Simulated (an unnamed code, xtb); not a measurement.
# C2H9NSi2: 5 structures ranked

5 gas-phase structures of C2H9NSi2, from a drawn sample of its isomers (lower ones may exist). Each was relaxed with GFN2-xTB:

A. `[SiH3][C@@H]1C[SiH2]N1`, a singlet
B. `C=CN([SiH3])[SiH3]`, a singlet
C. `C/C=N/[SiH2][SiH3]`, a singlet
D. `CC1[SiH2]N[SiH2]1`, a singlet
E. `[SiH3]C/C=N\[SiH3]`, a singlet

**Question.** Make a reasoned guess at their ranking by r2SCAN-D4/def2-SVP single-point energy.

**Answer.** Calculated order at r2SCAN-D4/def2-SVP: D (0.0), B (27.2), C (33.4), A (35.2), E (36.2) kcal/mol.

Energies above the lowest of each column, in kcal/mol; the last columns are at PBE-D3(BJ)/def2-SVP geometries and were run for some of them only (a dash: not run or not comparable):

```csv
structure,GFN2-xTB,HF/STO-3G,r2SCAN-D4/def2-SVP,PBE-D3(BJ)/def2-SVP,CCSD(T)/def2-SVP + ΔMP2/def2-TZVPP
D,5.5,0.0,0.0,0.0,0.0
B,0.0,34.1,27.2,24.6,25.3
C,22.8,34.3,33.4,–,–
A,19.8,26.0,35.2,–,–
E,13.7,39.0,36.2,–,–
```

CCSD(T)/def2-SVP + ΔMP2/def2-TZVPP puts D lowest of those it was run on; GFN2-xTB picks B. Some further structures that were screened fall inside this span and aren't listed. Flexible structures stand in one conformer each, not always the lowest. Frequencies (GFN2-xTB) were run for B, D alone. The ΔMP2 step shifts differences by up to 4.2 kcal/mol, which makes them less sure. ΔMP2 is the change of the MP2 energy from the smaller to the larger basis.

Over these structures GFN2-xTB departs from r2SCAN-D4/def2-SVP by 9.2 kcal/mol on average once a common shift is removed. The r2SCAN-D4/def2-SVP energy: about 2.4 s on a shared host (unnamed code).

Hardware for the timed runs behind this: 2 threads of Intel Xeon at 2.7 GHz. The machines were shared with other jobs. The unnamed code was a development build.
